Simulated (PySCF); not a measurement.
Compound: C6H6N2S.
Atom-mapped SMILES: `[NH2:1][C:2](=[S:3])[c:4]1[cH:5][cH:6][cH:7][n:8][cH:9]1`

Geometry (GFN2-xTB, Å), atoms numbered from 1 in this order:
```
atom  x, y, z in Å
N1    -2.5511    0.5881    0.3934
C2    -1.7018    0.0544   -0.5016
S3    -2.2568   -0.4942   -1.9516
C4    -0.2791    0.0110   -0.1634
C5     0.5576   -0.9459   -0.7411
C6     1.8993   -0.9547   -0.4126
C7     2.3642   -0.0061    0.4886
N8     1.5891    0.9219    1.0233
C9     0.3110    0.9355    0.7039
H10   -2.2570    0.8578    1.3165
H11   -3.5298    0.6225    0.1595
H12    0.1394   -1.6637   -1.4315
H13    2.5702   -1.6823   -0.8412
H14    3.4018    0.0204    0.7932
H15   -0.2616    1.7434    1.1427
```

NICS = −σ at a ghost point: NICS(0) at the centroid of the ring atoms, NICS(1) 1 Å to either side along the normal of their mean plane, zz for the tensor component along that normal. Level: GIAO PBE0/pcSseg-1 (PySCF, non-relativistic, gas phase) on the GFN2-xTB geometry, one conformer.

Ring bond lengths (Å), with Mayer bond orders in brackets: C4–C5 1.396 (1.40), C5–C6 1.381 (1.44), C6–C7 1.389 (1.38), C7–N8 1.322 (1.47), N8–C9 1.318 (1.50), C9–C4 1.398 (1.34).

Problem. What do the NICS probes read (ppm)?

Solution. 
```csv
ring,type,NICS(0),"NICS(1), two faces","NICS(1)zz, two faces",rms pucker (Å),"centre to ring atoms, mean (Å)"
C4–C5–C6–C7–N8–C9,6-membered ring with N; formal bonds all aromatic,-7.3,-10.9 / -11.0,-26.7 / -26.9,0.01,1.37
```

Problem. What do they say, and how far can they be read as aromaticity?

Solution. 
- C4–C5–C6–C7–N8–C9: mean NICS(1)zz -26.8 ppm, shielded. The ring is flat and has no four-coordinate atom; by the NICS criterion it is aromatic.

Problem. How equal are the bonds by HOMA? HOMA takes Krygowski's 1993 parameters.

Solution. 
- C4–C5–C6–C7–N8–C9: HOMA 0.98; the largest term is that of C9–C4, α(R − Ropt)² = 0.03. The geometric and the magnetic index point the same way.

Problem. What is the mean of the two in-plane components of NICS at the first NICS(1) probe listed for ring C4–C5–C6–C7–N8–C9, 1 Å off the ring?

Solution. The isotropic value is a third of the trace: (3 × -10.9 − (-26.7))/2 = -3.0 ppm.

Problem. How shielded are the nuclei of the rings and their hydrogens (means over atoms taken as equivalent)?

Solution. 
```tsv
atoms	environment	σ isotropic (ppm)	principal values of the symmetric part, first atom (ppm)
C4	substituted aromatic carbon	51.1	-45.0, 31.1, 167.1
C5	aromatic CH carbon	38.8	-72.1, 12.5, 176.1
C6	aromatic CH carbon	58.5	-54.6, 52.8, 177.2
C7	aromatic CH next to a ring nitrogen	28.2	-83.8, 21.3, 147.0
N8	pyridine-type nitrogen	-88.0	-405.9, -166.6, 308.4
C9	aromatic CH next to a ring nitrogen	40.1	-51.2, 29.4, 142.0
H12	aromatic hydrogen	22.71	18.0, 21.0, 29.1
H13	aromatic hydrogen	24.21	21.4, 23.5, 27.8
H14	aromatic hydrogen	22.73	19.0, 22.7, 26.5
H15	aromatic hydrogen	22.80	18.0, 22.3, 28.1
```

Run time: the PBE0/pcSseg-1 NMR shielding run behind this (15 atoms in its input) took 30 s of wall time on one thread (processor not recorded).
